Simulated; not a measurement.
Wavefunction ladder for C$_{2}$H$_{3}$AlBF (`F[C]1=C[BH][AlH]1`)

Cartesian coordinates in Å:
```
F 1.235 1.849 0.812
C 0.647 0.778 0.298
C -0.667 0.490 0.559
B -1.027 -0.800 -0.184
Al 0.951 -0.795 -0.859
H -1.286 1.124 1.198
H -2.089 -1.340 -0.184
H 2.236 -1.307 -1.640
```

Total charge 0; spin multiplicity 1. All single points use the PBE0-D4/def2-TZVP geometry. Frozen core, restricted reference. CBS rows extrapolate triple and quadruple zeta; past MP2 they add the triple-zeta difference.

```
     basis     HF (Eh)  MP2 corr.  CCSD corr.       (T)  CCSD(T) total
  def2-SVP  -443.21272          ?    -0.60702  -0.02139              ?
def2-TZVPP           ?          ?    -0.74762  -0.03307              ?
def2-QZVPP  -443.55326   -0.77256           –         –              –
 CBS(def2)  -443.55540          ?    -0.84399     as TZ              ?
```

**Question.** Fill in the withheld values. (Best estimate.)

**Answer.** The program gave: def2-SVP MP2 corr.: -0.56981; def2-SVP CCSD(T) total: -443.84113; def2-TZVPP HF (Eh): -443.53776; def2-TZVPP MP2 corr.: -0.71720; def2-TZVPP CCSD(T) total: -444.31845; CBS(def2) MP2 corr.: -0.81357; CBS(def2) CCSD(T) total: -444.43246.

Wall times of runs on this molecule (8 atoms): PBE0-D4/def2-SVP single point, 1.4 s; CCSD(T)/def2-SVP single point, 3.3 s; PBE0-D4/def2-QZVPP single point, 8.5 s; MP2/def2-QZVPP single point, 24 s; CCSD(T)/def2-TZVPP single point, 77 s; PBE0-D4/def2-TZVP vibrational analysis, 2.4 min. They ran on 2 threads of Arm Neoverse V1. The hosts were shared with other jobs. The program was a development build.
